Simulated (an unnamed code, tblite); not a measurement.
## Redistribution: C2H6Si + CH8O2Si2 → C2H6OSi + CH8OSi2

Species: C2H6Si (vinylsilane) `C=C[SiH3]`, singlet; CH8O2Si2 `C[SiH](O)[SiH2]O`, singlet; C2H6OSi `C=C[SiH2]O`, singlet; CH8OSi2 `C[SiH2][SiH2]O`, singlet. The partners trade H for OH; both sit on Si, so the bond types are kept.

Shapes, held fixed at every level: PBE0-D4/def2-TZVP. Flexible molecules stand in one conformer, not always the lowest. Programs: unnamed code, tblite 0.8.0. Electronic energies: no zero-point or thermal term.

Problem. Estimate ΔE of this reaction.

Solution. The highest level, CCSD(T)/CBS estimate, gives ΔE = -1.5 kJ/mol; the levels span -3.8 to 0.0. That is about zero within the method's error. They disagree on the sign: 1 of 9 are positive. The column of differences is taken from that level and isn't an error. No measured value is set beside it here. The CBS estimate extrapolates MP2 from def2-TZVPP and def2-QZVPP and adds CCSD(T) − MP2 in the triple-zeta set, cores frozen.

```csv
level,kind,ΔE (kJ/mol),less CCSD(T)/CBS estimate
GFN1-xTB,semi-empirical,-2.1,-0.6
HF/def2-TZVPP,Hartree–Fock,-3.8,-2.3
r2SCAN-D4/def2-TZVPP,meta-GGA,-1.9,-0.4
B3LYP-D4/def2-TZVPP,global hybrid,0.0,+1.5
wB97M-V/def2-TZVPP,range-separated hybrid,-0.3,+1.2
wB97X-V/def2-TZVPP,range-separated hybrid,-0.3,+1.2
MP2/def2-TZVPP,perturbation theory,-1.8,-0.3
CCSD/def2-TZVPP,coupled cluster or CI,-2.2,-0.7
CCSD(T)/CBS estimate,coupled cluster or CI,-1.5,0.0
```

Hardware: 1 to 4 threads of various Arm Neoverse and Intel Xeon processors (where recorded). The unnamed code was a development build.
